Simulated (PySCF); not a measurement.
mesitylene (C₉H₁₂), singlet, geometry from GFN2-xTB. Base run: PySCF with PBE0/STO-3G.

The PySCF input:
```python
from pyscf import gto, scf, dft

mol = gto.M(
    atom='''
C    -2.43977067   -1.55518866   -0.09872202
C    -1.17708094   -0.74857989   -0.03460150
C    -1.22028180    0.63706331   -0.09221986
C    -0.05733351    1.39342561   -0.05578182
C    -0.12133910    2.89132726   -0.09203453
C     1.16335745    0.74088573    0.04109994
C     1.23408869   -0.64376726    0.10028694
C     2.56139362   -1.33719340    0.18111157
C     0.05665165   -1.37684850    0.06069939
H    -2.33594721   -2.48355683    0.45850631
H    -3.28028452   -0.99393173    0.30309087
H    -2.66752655   -1.80829222   -1.13496674
H    -2.17658974    1.13653249   -0.16531012
H    -0.21466574    3.28448071    0.92109888
H    -0.98249537    3.22945622   -0.66408556
H     0.78140926    3.30815393   -0.53277160
H     2.07519379    1.32131061    0.07255664
H     3.29708597   -0.71106919    0.68081977
H     2.47529639   -2.27892706    0.71853165
H     2.92943154   -1.55453573   -0.82240369
H     0.10097980   -2.45636624    0.10590487
''',
    basis='sto-3g',
    verbose=3,
)

mf = dft.RKS(mol)
mf.xc = 'pbe0'
mf.kernel()
```

Each row names what was changed in the base input (with any setting that the change needs).

```json
[
 {"change": "base", "ΔE vs base (mEh)": "0.000", "fitting functions": "-", "dipole (D)": "0.04"},
 {"change": "auxbasis = def2-svp-ri", "ΔE vs base (mEh)": "-16.291", "fitting functions": "600", "dipole (D)": "0.04"},
 {"change": "auxbasis = def2-tzvp-ri", "ΔE vs base (mEh)": "-1.818", "fitting functions": "864", "dipole (D)": "0.04"},
 {"change": "auxbasis = even-tempered beta=3.0", "ΔE vs base (mEh)": "-25.431", "fitting functions": "333", "dipole (D)": "0.04"},
 {"change": "auxbasis = cc-pvtz-ri", "ΔE vs base (mEh)": "-2.419", "fitting functions": "1089", "dipole (D)": "0.04"},
 {"change": "auxbasis = cc-pvdz-jkfit", "ΔE vs base (mEh)": "-0.130", "fitting functions": "906", "dipole (D)": "0.04"},
 {"change": "auxbasis = def2-universal-jfit", "ΔE vs base (mEh)": "-2.927", "fitting functions": "573", "dipole (D)": "0.04"},
 {"change": "auxbasis = def2-universal-jkfit", "ΔE vs base (mEh)": "-2.353", "fitting functions": "891", "dipole (D)": "0.04"},
 {"change": "auxbasis = default (with mf = mf.density_fit())", "ΔE vs base (mEh)": "-2.353", "fitting functions": "891", "dipole (D)": "0.04"},
 {"change": "auxbasis = even-tempered beta=2.0", "ΔE vs base (mEh)": "-11.504", "fitting functions": "510", "dipole (D)": "0.04"}
]
```

A fitting set is made for a task (jfit for Coulomb, jkfit for Coulomb and exchange, ri for correlation) and for a family of orbital bases.
